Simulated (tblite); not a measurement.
Species: C5H12Si2.
Atom-mapped SMILES: `[CH:1]#[C:2][C@@H:3]([SiH3:4])[C@@H:5]([CH3:6])[SiH3:7]` (hydrogens: H8 on C1; H9 on C3; H10, H11, H12 on Si4; H13 on C5; H14, H15, H16 on C6; H17, H18, H19 on Si7)

Computed with GFN2-xTB (tblite), gas phase: Langevin dynamics at 300 K from the optimised GFN2-xTB geometry, time step 0.5 fs, friction 0.01 fs⁻¹, 2000 steps. The instantaneous temperature is 2·E(kin)/(3Nk) with all 3N coordinates.

| t (fs) | T (K) | E(pot) above start (eV) | C1≡C2 (Å) | C2–C3 (Å) | C3–Si4 (Å) | C3–C5 (Å) | C5–C6 (Å) | C1–H8 (Å) | C2–C3–C5–C6 (°) |
| --- | --- | --- | --- | --- | --- | --- | --- | --- | --- |
| 0 | 244 | 0.000 | 1.198 | 1.443 | 1.921 | 1.540 | 1.525 | 1.049 | -60 |
| 25 | 192 | 0.384 | 1.198 | 1.435 | 1.971 | 1.539 | 1.536 | 1.048 | -54 |
| 50 | 168 | 0.487 | 1.207 | 1.456 | 1.903 | 1.548 | 1.506 | 1.052 | -61 |
| 75 | 202 | 0.366 | 1.194 | 1.435 | 1.921 | 1.551 | 1.521 | 1.048 | -54 |
| 100 | 257 | 0.410 | 1.200 | 1.467 | 1.949 | 1.532 | 1.525 | 1.030 | -64 |
| 125 | 194 | 0.689 | 1.199 | 1.417 | 1.937 | 1.491 | 1.559 | 1.086 | -66 |
| 150 | 308 | 0.573 | 1.210 | 1.483 | 1.971 | 1.534 | 1.556 | 1.030 | -55 |
| 175 | 282 | 0.626 | 1.215 | 1.454 | 1.884 | 1.513 | 1.487 | 1.074 | -66 |
| 200 | 244 | 0.511 | 1.202 | 1.408 | 1.990 | 1.602 | 1.493 | 1.051 | -62 |
| 225 | 215 | 0.493 | 1.197 | 1.417 | 1.929 | 1.592 | 1.499 | 1.053 | -71 |
| 250 | 223 | 0.435 | 1.200 | 1.468 | 1.900 | 1.546 | 1.518 | 1.056 | -60 |
| 275 | 191 | 0.704 | 1.208 | 1.430 | 1.946 | 1.471 | 1.584 | 1.020 | -63 |
| 300 | 239 | 0.537 | 1.193 | 1.490 | 1.962 | 1.543 | 1.574 | 1.088 | -60 |
| 325 | 232 | 0.467 | 1.191 | 1.441 | 1.932 | 1.526 | 1.552 | 1.018 | -63 |
| 350 | 245 | 0.681 | 1.213 | 1.445 | 1.931 | 1.548 | 1.473 | 1.100 | -53 |
| 375 | 255 | 0.682 | 1.208 | 1.452 | 1.838 | 1.549 | 1.477 | 1.022 | -67 |
| 400 | 290 | 0.576 | 1.185 | 1.494 | 1.958 | 1.614 | 1.541 | 1.076 | -68 |
| 425 | 240 | 0.615 | 1.215 | 1.383 | 1.913 | 1.530 | 1.522 | 1.032 | -67 |
| 450 | 312 | 0.669 | 1.210 | 1.424 | 1.936 | 1.514 | 1.522 | 1.067 | -65 |
| 475 | 360 | 0.523 | 1.185 | 1.493 | 1.957 | 1.573 | 1.540 | 1.031 | -74 |
| 500 | 348 | 0.566 | 1.204 | 1.423 | 1.908 | 1.521 | 1.496 | 1.065 | -70 |
| 525 | 257 | 0.815 | 1.212 | 1.436 | 1.988 | 1.514 | 1.485 | 1.062 | -65 |
| 550 | 281 | 0.629 | 1.206 | 1.477 | 1.890 | 1.548 | 1.528 | 1.031 | -73 |
| 575 | 318 | 0.659 | 1.201 | 1.530 | 1.891 | 1.560 | 1.530 | 1.063 | -70 |
| 600 | 273 | 0.704 | 1.198 | 1.434 | 1.972 | 1.525 | 1.523 | 1.040 | -65 |
| 625 | 369 | 0.618 | 1.192 | 1.417 | 1.957 | 1.487 | 1.535 | 1.060 | -71 |
| 650 | 292 | 0.876 | 1.201 | 1.491 | 1.883 | 1.577 | 1.533 | 1.041 | -66 |
| 675 | 405 | 0.819 | 1.205 | 1.486 | 1.891 | 1.529 | 1.475 | 1.072 | -53 |
| 700 | 410 | 0.703 | 1.209 | 1.454 | 2.001 | 1.471 | 1.492 | 1.037 | -62 |
| 725 | 292 | 0.771 | 1.202 | 1.463 | 1.976 | 1.526 | 1.623 | 1.075 | -70 |
| 750 | 325 | 0.691 | 1.208 | 1.464 | 1.857 | 1.536 | 1.591 | 1.039 | -69 |
| 775 | 312 | 0.767 | 1.216 | 1.463 | 1.920 | 1.547 | 1.457 | 1.092 | -58 |
| 800 | 225 | 0.905 | 1.198 | 1.419 | 1.960 | 1.554 | 1.446 | 1.005 | -74 |
| 825 | 276 | 0.898 | 1.187 | 1.441 | 1.962 | 1.635 | 1.558 | 1.069 | -70 |
| 850 | 363 | 0.517 | 1.212 | 1.425 | 1.865 | 1.549 | 1.521 | 1.029 | -57 |
| 875 | 354 | 0.565 | 1.184 | 1.525 | 1.940 | 1.469 | 1.532 | 1.079 | -49 |
| 900 | 358 | 0.581 | 1.225 | 1.476 | 1.983 | 1.530 | 1.573 | 1.034 | -53 |
| 925 | 316 | 0.566 | 1.197 | 1.439 | 1.880 | 1.544 | 1.500 | 1.091 | -53 |
| 950 | 275 | 0.606 | 1.179 | 1.424 | 1.945 | 1.620 | 1.510 | 1.023 | -37 |
| 975 | 281 | 0.700 | 1.214 | 1.416 | 1.908 | 1.580 | 1.506 | 1.086 | -54 |
| 1000 | 279 | 0.818 | 1.218 | 1.451 | 1.984 | 1.567 | 1.511 | 1.045 | -48 |

Task: From 500 fs on, how do temperature and potential energy compare with equipartition?

Result: The mean temperature of these 21 frames is 315 K against the target 300 K, and the mean potential energy 0.70 eV against 51 × kT/2 = 0.66 eV for 51 classical harmonic modes. For 19 atoms in a canonical ensemble the temperature itself scatters by T·√(2/(3N)) = 56 K; here its standard deviation is 48 K. The whole run lasts only 10 friction times of 100 fs, so these averages carry a wide statistical error.

Task: What are the kinetic and total energies of the listed frame with the highest potential energy?

Result: The one at 800 fs, 0.905 eV above the start. Its kinetic energy is 3NkT/2 = 0.552 eV at 225 K, so the sum is 1.46 eV; over the listed frames the sum runs from 0.60 to 1.81 eV, since the thermostat adds and removes energy.

Task: How much do the listed bonds fluctuate from 500 fs on?

Result: 
```tsv
bond	at the start (Å)	mean (Å)	standard deviation (Å)
C1≡C2	1.198	1.203	0.011
C2–C3	1.443	1.455	0.033
C3–Si4	1.921	1.931	0.044
C3–C5	1.540	1.542	0.040
C5–C6	1.525	1.520	0.041
C1–H8	1.049	1.054	0.024
```

The motion is classical and holds no zero-point motion.

What follows is the cost of the whole dynamics run. The run took 16 s wall on an Arm Neoverse V1 with one thread, no GPU (shared host), and the process peaked at 0.18 GiB of memory.
